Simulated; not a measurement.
Relaxation of BeEt2(NCMe)2 (C8H16BeN2) with RKS PBE-D4/def2-SVP.

```sh
$ dft run in.yaml --threads 6 --pin off --events-out ev --progress --plain --max-ram 7833MiB
```

```yaml
crystal:
  periodic: [false, false, false]
  atoms:
    - {symbol: Be, position_ang: [0.322010, -0.007680, 0.241930]}
    - {symbol: C, position_ang: [0.078320, -0.007900, 2.041500]}
    - {symbol: C, position_ang: [-1.390600, 0.019290, 2.460300]}
    - {symbol: H, position_ang: [0.566590, 0.845460, 2.519760]}
    - {symbol: H, position_ang: [0.532650, -0.883640, 2.512590]}
    - {symbol: H, position_ang: [-1.508260, 0.012960, 3.548590]}
    - {symbol: H, position_ang: [-1.884810, 0.911600, 2.078550]}
    - {symbol: H, position_ang: [-1.921460, -0.845380, 2.064330]}
    - {symbol: C, position_ang: [1.915140, -0.029670, -0.630450]}
    - {symbol: C, position_ang: [1.784080, -0.015170, -2.152280]}
    - {symbol: H, position_ang: [2.509740, -0.908080, -0.365360]}
    - {symbol: H, position_ang: [2.542280, 0.821260, -0.351570]}
    - {symbol: H, position_ang: [2.759420, -0.028630, -2.649770]}
    - {symbol: H, position_ang: [1.222650, -0.881220, -2.500330]}
    - {symbol: H, position_ang: [1.254250, 0.875990, -2.486290]}
    - {symbol: N, position_ang: [-0.503970, 1.362120, -0.341850]}
    - {symbol: C, position_ang: [-0.613070, 2.500860, -0.438960]}
    - {symbol: C, position_ang: [-0.725110, 3.924610, -0.548920]}
    - {symbol: H, position_ang: [-1.748840, 4.237140, -0.344840]}
    - {symbol: H, position_ang: [-0.443470, 4.243120, -1.552670]}
    - {symbol: H, position_ang: [-0.056890, 4.388510, 0.175960]}
    - {symbol: N, position_ang: [-0.542360, -1.350860, -0.349400]}
    - {symbol: C, position_ang: [-0.682020, -2.484850, -0.460090]}
    - {symbol: C, position_ang: [-0.839540, -3.902490, -0.592830]}
    - {symbol: H, position_ang: [-1.156710, -4.148060, -1.606480]}
    - {symbol: H, position_ang: [-1.585060, -4.262540, 0.116220]}
    - {symbol: H, position_ang: [0.115040, -4.386720, -0.387650]}
basis:
  gaussian: {orbitals: def2-SVP}
hamiltonian: {xc: pbe, dispersion: d4}
scf: {lower_state_search: "off"}
output: {orbitals: {seedname: orbitals}}
relax: {f_tol: 0.03, max_steps: 70}
```

It took 27 s on 6 threads of Intel Xeon on a shared host.

Positions (Å) and forces (eV/Å) at steps 1, 2, 3, 4, 5, 6, 7, 10, 11, 12 of 12:

```xyz
27
step=1 energy=-11913.1721 eV
Be    0.322   -0.008    0.242    0.644   -0.017    0.461
C     0.078   -0.008    2.042   -0.584    0.017   -0.682
C    -1.391    0.019    2.460    0.770   -0.018   -0.021
H     0.567    0.845    2.520    0.506    0.613    0.117
H     0.533   -0.884    2.513    0.483   -0.636    0.110
H    -1.508    0.013    3.549   -0.279    0.003    0.641
H    -1.885    0.912    2.079   -0.492    0.595   -0.220
H    -1.921   -0.845    2.064   -0.516   -0.571   -0.228
C     1.915   -0.030   -0.630   -0.838    0.013   -0.306
C     1.784   -0.015   -2.152    0.262   -0.011    0.722
H     2.510   -0.908   -0.365    0.274   -0.631    0.414
H     2.542    0.821   -0.352    0.294    0.618    0.428
H     2.759   -0.029   -2.650    0.490   -0.006   -0.482
H     1.223   -0.881   -2.500   -0.399   -0.571   -0.396
H     1.254    0.876   -2.486   -0.377    0.592   -0.386
N    -0.504    1.362   -0.342    0.394   -1.988    0.314
C    -0.613    2.501   -0.439   -0.423    1.969   -0.322
C    -0.725    3.925   -0.549   -0.033   -0.139   -0.052
H    -1.749    4.237   -0.345   -0.575    0.270    0.119
H    -0.443    4.243   -1.553    0.155    0.277   -0.552
H    -0.057    4.389    0.176    0.373    0.364    0.409
N    -0.542   -1.351   -0.349    0.460    1.997    0.345
C    -0.682   -2.485   -0.460   -0.485   -1.974   -0.357
C    -0.840   -3.902   -0.593   -0.046    0.137   -0.001
H    -1.157   -4.148   -1.606   -0.170   -0.233   -0.561
H    -1.585   -4.263    0.116   -0.414   -0.298    0.384
H     0.115   -4.387   -0.388    0.527   -0.369    0.101
27
step=2 energy=-11913.4841 eV
Be    0.327   -0.008    0.244    0.100   -0.004    0.081
C     0.068   -0.008    2.025   -0.136    0.001   -0.060
C    -1.392    0.018    2.515    0.468   -0.009   -0.148
H     0.617    0.861    2.449    0.064    0.108    0.033
H     0.584   -0.900    2.442    0.059   -0.109    0.032
H    -1.494    0.014    3.619   -0.056    0.001    0.192
H    -1.926    0.916    2.150   -0.122    0.167   -0.057
H    -1.961   -0.854    2.140   -0.126   -0.161   -0.058
C     1.898   -0.029   -0.635   -0.103    0.004   -0.106
C     1.837   -0.016   -2.173    0.030   -0.003    0.488
H     2.465   -0.923   -0.293    0.051   -0.110    0.046
H     2.495    0.838   -0.279    0.053    0.107    0.046
H     2.833   -0.031   -2.661    0.157   -0.003   -0.119
H     1.279   -0.888   -2.564   -0.101   -0.161   -0.097
H     1.312    0.882   -2.550   -0.094    0.166   -0.094
N    -0.478    1.413   -0.325    0.015    0.471   -0.001
C    -0.609    2.572   -0.437   -0.108   -0.411   -0.067
C    -0.746    4.004   -0.563    0.011   -0.040    0.001
H    -1.784    4.314   -0.356   -0.166    0.078    0.032
H    -0.469    4.330   -1.580    0.038    0.084   -0.158
H    -0.078    4.499    0.163    0.093    0.121    0.105
N    -0.518   -1.402   -0.333    0.009   -0.472   -0.006
C    -0.681   -2.555   -0.458   -0.107    0.417   -0.065
C    -0.864   -3.981   -0.607    0.010    0.039    0.016
H    -1.185   -4.223   -1.634   -0.051   -0.069   -0.161
H    -1.623   -4.349    0.104   -0.121   -0.090    0.103
H     0.091   -4.495   -0.404    0.135   -0.121    0.022
27
step=3 energy=-11913.5234 eV
Be    0.330   -0.008    0.245    0.133   -0.004    0.094
C     0.123   -0.009    2.025   -0.094    0.001   -0.006
C    -1.329    0.016    2.528    0.127   -0.002    0.001
H     0.684    0.867    2.435   -0.037   -0.047   -0.023
H     0.652   -0.907    2.429   -0.036    0.049   -0.023
H    -1.432    0.014    3.639   -0.022    0.001    0.001
H    -1.876    0.916    2.164    0.015   -0.020    0.015
H    -1.908   -0.862    2.159    0.017    0.019    0.016
C     1.920   -0.030   -0.583   -0.036    0.002   -0.083
C     1.876   -0.018   -2.119    0.046   -0.001    0.118
H     2.479   -0.929   -0.224   -0.034    0.049   -0.026
H     2.508    0.846   -0.211   -0.035   -0.048   -0.027
H     2.878   -0.033   -2.610   -0.006    0.000   -0.021
H     1.317   -0.894   -2.522    0.021    0.019    0.009
H     1.350    0.884   -2.509    0.020   -0.021    0.010
N    -0.479    1.433   -0.330    0.025    0.388    0.012
C    -0.640    2.588   -0.459   -0.057   -0.307   -0.040
C    -0.809    4.022   -0.605    0.021    0.028    0.022
H    -1.858    4.318   -0.397    0.022   -0.012   -0.009
H    -0.541    4.347   -1.631   -0.014   -0.012    0.020
H    -0.148    4.549    0.115   -0.034   -0.022   -0.032
N    -0.521   -1.421   -0.338    0.020   -0.390    0.008
C    -0.714   -2.569   -0.481   -0.060    0.314   -0.037
C    -0.928   -3.995   -0.648    0.030   -0.029    0.012
H    -1.252   -4.224   -1.684    0.002    0.010    0.023
H    -1.701   -4.362    0.058    0.012    0.015   -0.022
H     0.018   -4.540   -0.448   -0.043    0.022   -0.012
27
step=4 energy=-11913.5385 eV
Be    0.359   -0.008    0.263    0.052    0.000    0.037
C     0.146   -0.010    2.039    0.117   -0.002    0.027
C    -1.290    0.013    2.562   -0.099    0.002   -0.060
H     0.711    0.863    2.444    0.010    0.002    0.000
H     0.680   -0.906    2.437    0.010   -0.002    0.000
H    -1.396    0.012    3.673    0.043   -0.001   -0.003
H    -1.840    0.911    2.198   -0.023    0.005    0.022
H    -1.870   -0.864    2.194   -0.023   -0.005    0.021
C     1.945   -0.030   -0.567    0.071   -0.003    0.097
C     1.926   -0.019   -2.095   -0.094    0.002   -0.068
H     2.501   -0.926   -0.201    0.004   -0.002    0.009
H     2.529    0.843   -0.189    0.004    0.002    0.009
H     2.927   -0.033   -2.589    0.014   -0.001    0.043
H     1.367   -0.893   -2.500    0.012   -0.006   -0.030
H     1.400    0.881   -2.487    0.013    0.005   -0.031
N    -0.446    1.446   -0.309   -0.012   -0.084   -0.007
C    -0.655    2.585   -0.471    0.000   -0.027    0.004
C    -0.869    4.008   -0.643   -0.009    0.016   -0.007
H    -1.926    4.271   -0.437   -0.019    0.022   -0.009
H    -0.616    4.317   -1.677   -0.012    0.020   -0.016
H    -0.223    4.571    0.061   -0.004   -0.005   -0.001
N    -0.490   -1.433   -0.320   -0.008    0.084   -0.007
C    -0.733   -2.563   -0.495    0.004    0.025   -0.002
C    -0.988   -3.977   -0.686   -0.011   -0.015   -0.007
H    -1.313   -4.176   -1.726   -0.017   -0.022   -0.014
H    -1.775   -4.328    0.011   -0.019   -0.017   -0.005
H    -0.061   -4.555   -0.491   -0.002    0.006   -0.003
27
step=5 energy=-11913.5526 eV
Be    0.404   -0.009    0.291   -0.017    0.001   -0.015
C     0.194   -0.012    2.065    0.133   -0.003   -0.016
C    -1.236    0.010    2.598   -0.160    0.003    0.035
H     0.764    0.861    2.464   -0.006    0.002    0.008
H     0.734   -0.907    2.457   -0.006   -0.001    0.008
H    -1.327    0.010    3.712    0.030   -0.001   -0.024
H    -1.796    0.907    2.246    0.018   -0.014    0.008
H    -1.824   -0.868    2.243    0.019    0.013    0.008
C     1.991   -0.030   -0.532    0.031   -0.002    0.129
C     1.986   -0.020   -2.059   -0.024    0.002   -0.160
H     2.543   -0.926   -0.157    0.005   -0.001   -0.009
H     2.570    0.842   -0.146    0.006    0.002   -0.009
H     2.996   -0.035   -2.536   -0.012    0.000    0.037
H     1.436   -0.895   -2.477    0.015    0.013    0.015
H     1.468    0.880   -2.465    0.014   -0.014    0.014
N    -0.424    1.433   -0.296   -0.065    0.109   -0.047
C    -0.686    2.557   -0.493    0.065   -0.106    0.047
C    -0.957    3.970   -0.700   -0.005   -0.029    0.012
H    -2.023    4.200   -0.495    0.022   -0.007   -0.005
H    -0.722    4.265   -1.743   -0.008   -0.009    0.009
H    -0.329    4.575   -0.013   -0.034   -0.040   -0.031
N    -0.469   -1.418   -0.309   -0.073   -0.113   -0.050
C    -0.765   -2.531   -0.518    0.078    0.115    0.052
C    -1.075   -3.933   -0.741    0.002    0.029   -0.010
H    -1.403   -4.101   -1.787    0.005    0.004    0.018
H    -1.879   -4.271   -0.056    0.005    0.011   -0.012
H    -0.171   -4.551   -0.553   -0.038    0.037   -0.012
27
step=6 energy=-11913.5595 eV
Be    0.462   -0.009    0.328   -0.056    0.002   -0.044
C     0.256   -0.014    2.101    0.082   -0.001   -0.010
C    -1.173    0.007    2.641   -0.130    0.002    0.041
H     0.826    0.860    2.500   -0.001   -0.002    0.002
H     0.797   -0.909    2.491    0.000    0.003    0.002
H    -1.254    0.006    3.756    0.020   -0.001   -0.027
H    -1.736    0.904    2.294    0.019   -0.017    0.006
H    -1.762   -0.872    2.290    0.019    0.016    0.005
C     2.052   -0.031   -0.488    0.017   -0.002    0.080
C     2.057   -0.022   -2.016   -0.007    0.001   -0.135
H     2.602   -0.927   -0.112    0.001    0.003   -0.001
H     2.630    0.842   -0.101    0.001   -0.002   -0.001
H     3.072   -0.037   -2.483   -0.019    0.000    0.029
H     1.511   -0.898   -2.439    0.013    0.016    0.016
H     1.544    0.879   -2.427    0.012   -0.017    0.015
N    -0.396    1.408   -0.280   -0.170    0.495   -0.122
C    -0.721    2.511   -0.517    0.166   -0.320    0.115
C    -1.065    3.905   -0.769    0.021   -0.102    0.054
H    -2.140    4.090   -0.564    0.067   -0.022   -0.002
H    -0.852    4.180   -1.824   -0.001   -0.027    0.035
H    -0.460    4.562   -0.105   -0.071   -0.076   -0.069
N    -0.442   -1.392   -0.293   -0.192   -0.498   -0.134
C    -0.800   -2.482   -0.542    0.190    0.335    0.136
C    -1.181   -3.863   -0.808    0.044    0.099   -0.005
H    -1.510   -3.986   -1.862    0.028    0.018    0.056
H    -2.008   -4.181   -0.139    0.031    0.028   -0.018
H    -0.308   -4.529   -0.631   -0.085    0.069   -0.024
27
step=7 energy=-11913.5648 eV
Be    0.467   -0.009    0.330   -0.048    0.001   -0.036
C     0.260   -0.014    2.105    0.050   -0.001   -0.013
C    -1.171    0.007    2.645   -0.058    0.001    0.025
H     0.829    0.860    2.504   -0.002   -0.002    0.004
H     0.801   -0.909    2.495   -0.002    0.002    0.004
H    -1.249    0.005    3.759    0.007    0.000   -0.013
H    -1.733    0.904    2.298    0.010   -0.008    0.003
H    -1.759   -0.872    2.293    0.010    0.008    0.003
C     2.056   -0.031   -0.486    0.003    0.000    0.052
C     2.061   -0.022   -2.016    0.003    0.000   -0.062
H     2.606   -0.927   -0.110    0.003    0.002   -0.004
H     2.634    0.842   -0.099    0.003   -0.002   -0.004
H     3.077   -0.037   -2.479   -0.010    0.000    0.011
H     1.517   -0.898   -2.438    0.007    0.008    0.008
H     1.549    0.879   -2.426    0.006   -0.008    0.008
N    -0.393    1.404   -0.278   -0.089    0.267   -0.066
C    -0.719    2.504   -0.515    0.092   -0.147    0.065
C    -1.072    3.892   -0.774    0.016   -0.083    0.036
H    -2.148    4.070   -0.567    0.038   -0.011   -0.006
H    -0.862    4.161   -1.830   -0.005   -0.012    0.021
H    -0.472    4.556   -0.115   -0.043   -0.042   -0.044
N    -0.438   -1.388   -0.291   -0.103   -0.269   -0.071
C    -0.797   -2.475   -0.540    0.107    0.156    0.074
C    -1.188   -3.850   -0.813    0.030    0.080   -0.001
H    -1.514   -3.964   -1.867    0.012    0.009    0.034
H    -2.018   -4.162   -0.147    0.017    0.013   -0.015
H    -0.322   -4.524   -0.638   -0.054    0.038   -0.014
27
step=10 energy=-11913.5722 eV
Be    0.529   -0.010    0.368    0.036   -0.001    0.024
C     0.341   -0.015    2.146   -0.038    0.003   -0.001
C    -1.087    0.003    2.700    0.017   -0.001    0.011
H     0.910    0.859    2.542    0.003    0.005   -0.010
H     0.885   -0.909    2.534    0.003   -0.005   -0.011
H    -1.151    0.000    3.814   -0.008    0.000    0.005
H    -1.652    0.901    2.360   -0.003    0.001   -0.001
H    -1.677   -0.877    2.355   -0.004   -0.001   -0.001
C     2.130   -0.031   -0.427   -0.011    0.000   -0.036
C     2.153   -0.022   -1.959    0.015   -0.002    0.012
H     2.677   -0.927   -0.047   -0.008   -0.005    0.006
H     2.706    0.841   -0.036   -0.009    0.005    0.008
H     3.175   -0.037   -2.407    0.002    0.000   -0.008
H     1.615   -0.898   -2.386   -0.002    0.000   -0.004
H     1.647    0.880   -2.375   -0.002    0.001   -0.003
N    -0.346    1.380   -0.250   -0.036    0.138   -0.021
C    -0.738    2.447   -0.528    0.004   -0.045    0.001
C    -1.212    3.780   -0.864    0.033   -0.026    0.044
H    -2.297    3.873   -0.650    0.034   -0.005   -0.004
H    -1.040    3.999   -1.938   -0.001   -0.008    0.021
H    -0.669    4.537   -0.259   -0.032   -0.046   -0.035
N    -0.389   -1.367   -0.262   -0.034   -0.135   -0.026
C    -0.812   -2.419   -0.550    0.000    0.043    0.002
C    -1.325   -3.734   -0.901    0.051    0.026    0.009
H    -1.640   -3.757   -1.965    0.014    0.003    0.037
H    -2.196   -3.997   -0.266    0.021    0.010   -0.012
H    -0.535   -4.499   -0.752   -0.046    0.046   -0.009
27
step=11 energy=-11913.5729 eV
Be    0.529   -0.010    0.368   -0.011    0.000   -0.006
C     0.332   -0.015    2.145    0.008   -0.002    0.008
C    -1.094    0.003    2.704    0.006    0.000   -0.024
H     0.904    0.860    2.538    0.002   -0.001    0.006
H     0.878   -0.909    2.529    0.002    0.001    0.007
H    -1.158    0.001    3.818    0.008    0.000    0.000
H    -1.660    0.901    2.364   -0.003    0.002    0.001
H    -1.684   -0.876    2.359   -0.002   -0.002    0.001
C     2.126   -0.031   -0.435    0.008    0.001    0.005
C     2.154   -0.022   -1.966   -0.019    0.001    0.014
H     2.671   -0.927   -0.052    0.006    0.001    0.000
H     2.699    0.841   -0.041    0.007   -0.001   -0.001
H     3.176   -0.037   -2.414    0.003    0.000    0.007
H     1.616   -0.898   -2.395    0.000   -0.002   -0.002
H     1.648    0.879   -2.383    0.000    0.002   -0.003
N    -0.345    1.382   -0.247   -0.017    0.055   -0.017
C    -0.735    2.449   -0.524   -0.003   -0.023   -0.002
C    -1.206    3.782   -0.859    0.016   -0.009    0.018
H    -2.290    3.877   -0.645    0.012   -0.001   -0.001
H    -1.034    4.000   -1.933   -0.001   -0.003    0.007
H    -0.661    4.536   -0.255   -0.012   -0.014   -0.012
N    -0.387   -1.369   -0.261   -0.020   -0.053   -0.011
C    -0.808   -2.421   -0.548   -0.005    0.022   -0.004
C    -1.319   -3.735   -0.897    0.022    0.009    0.007
H    -1.632   -3.761   -1.961    0.005    0.000    0.013
H    -2.190   -3.998   -0.263    0.006    0.003   -0.005
H    -0.529   -4.500   -0.746   -0.016    0.015   -0.004
27
step=12 energy=-11913.5731 eV
Be    0.529   -0.010    0.368   -0.003    0.000   -0.002
C     0.335   -0.015    2.145    0.001    0.000   -0.004
C    -1.092    0.003    2.701    0.002    0.000    0.001
H     0.906    0.860    2.539   -0.001   -0.001    0.001
H     0.880   -0.909    2.531   -0.001    0.001    0.001
H    -1.156    0.001    3.816   -0.001    0.000    0.000
H    -1.658    0.901    2.361    0.000    0.000    0.000
H    -1.682   -0.877    2.356    0.000    0.000    0.000
C     2.127   -0.031   -0.432   -0.003    0.000    0.002
C     2.152   -0.022   -1.963    0.002    0.000    0.001
H     2.673   -0.927   -0.051    0.000    0.001   -0.001
H     2.701    0.841   -0.039    0.000   -0.001   -0.001
H     3.174   -0.037   -2.412    0.000    0.000   -0.001
H     1.613   -0.898   -2.392    0.000    0.000    0.000
H     1.646    0.880   -2.380    0.000    0.000    0.000
N    -0.346    1.382   -0.249    0.004   -0.007    0.003
C    -0.738    2.448   -0.527   -0.001    0.002    0.000
C    -1.207    3.781   -0.860   -0.001    0.001   -0.001
H    -2.290    3.877   -0.644   -0.001    0.001    0.000
H    -1.036    3.999   -1.933   -0.001    0.001   -0.001
H    -0.661    4.534   -0.257    0.001   -0.001    0.000
N    -0.388   -1.369   -0.262    0.005    0.007    0.004
C    -0.811   -2.420   -0.550   -0.001   -0.002   -0.001
C    -1.320   -3.734   -0.898   -0.001   -0.001   -0.001
H    -1.630   -3.762   -1.962   -0.001   -0.001   -0.001
H    -2.192   -3.997   -0.265   -0.001   -0.001    0.000
H    -0.530   -4.498   -0.743    0.000    0.001    0.001
```
